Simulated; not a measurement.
Exchange energies: the exact (Fock) value of the Kohn-Sham orbitals and density-functional approximations, as 100 (|E| - |E exact|)/|E exact|, negative where the magnitude is too small. Species: Mo [Kr] 4d5 5s1; Tc [Kr] 4d5 5s2; Rg [Rn] 5f14 6d10 7s1; Pd [Kr] 4d10; Sn3+ [Kr] 4d10 5s1. Method: non-relativistic Kohn-Sham, exchange-only B88, spin-polarised, spherical densities, point nucleus; computed with a radial shooting solver on a logarithmic mesh with Libxc functionals. Every spin shell is full or empty, so the densities are truly spherical. Functionals are evaluated on that one density, not self-consistently.

functional,Mo,Tc,Rg,Pd,Sn3+
exact (hartree),-119.752,-124.256,-586.847,-138.892,-158.010
LDA,-5.17,-5.14,-3.29,-4.95,-4.88
PBE,-0.39,-0.40,-0.35,-0.35,-0.44
PBEsol,-2.36,-2.36,-1.59,-2.26,-2.28
RPBE,-0.16,-0.18,-0.26,-0.15,-0.24
OPTX,+1.08,+1.08,+2.24,+1.21,+1.23
WC,-0.88,-0.89,-0.56,-0.82,-0.88
AM05,-4.78,-4.76,-3.15,-4.59,-4.54
SOGGA,-2.38,-2.38,-1.60,-2.27,-2.30
G96,+0.38,+0.36,+0.45,+0.41,+0.34
SCAN,+0.25,+0.22,-0.06,+0.24,+0.16
r2SCAN,-0.03,-0.06,-0.27,-0.04,-0.11
MS2,-0.47,-0.50,-0.70,-0.50,-0.60
Tao-Mo,-0.71,-0.73,-0.84,-0.72,-0.82

Run times: 5 timed runs behind this needed 0.4 to 0.76 s of wall time each (median 0.45 s), on one thread (processor not recorded).
